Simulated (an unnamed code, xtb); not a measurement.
One start relaxed at several levels (xtb for GFN2-xTB, else the unnamed code in def2-TZVP; the unnamed code runs restricted): GaCl(CH3)2, start shape: trigonal planar.

```xyz
10

Ga    -0.0372     0.5188    -0.4762
Cl    -0.1613     2.2482    -2.0636
C     -1.6912     0.0645     0.6967
H     -2.2983    -0.6881     0.1936
H     -1.3589    -0.3221     1.6600
H     -2.2852     0.9651     0.8524
C      1.7264    -0.5555    -0.2460
H      1.7177    -1.4167    -0.9141
H      2.5758     0.0831    -0.4884
H      1.8122    -0.8974     0.7854
```
Charge 0, spin multiplicity 1.

Bonds are judged by distance (1.2 times the sum of covalent radii, 1.32 for bridging hydrogen, 1.5 where pieces are held stiffly; atoms across a flat four-ring of two O, N, S or halogen bridges, and doubly bridged s-block atoms, are not joined).

```csv
level,first stationary point,lowering from it (kcal/mol),final structure,point group,Cl–Ga bonds (Å),C–Ga bonds (Å),C–H bonds (Å),lowest mode (cm⁻¹),"rough cost (core-s, shared machine)"
GFN2-xTB,saddle of unresolved order (runs that reach this point disagree; here 26i cm⁻¹),0.0,"same bonds, trigonal planar",Cs,2.106,2.046,1.091 to 1.093,26i,-
B3LYP (VWN5)-D3(BJ),minimum,0.0,"same bonds, trigonal planar",(withheld),(withheld),(withheld),(withheld),37,400
```

**Question.** Estimate the withheld B3LYP (VWN5)-D3(BJ) entries.

**Answer.** 
- B3LYP (VWN5)-D3(BJ), point group: C2v
- B3LYP (VWN5)-D3(BJ), Cl–Ga bonds (Å): 2.192
- B3LYP (VWN5)-D3(BJ), C–Ga bonds (Å): 1.969
- B3LYP (VWN5)-D3(BJ), C–H bonds (Å): 1.090 to 1.091
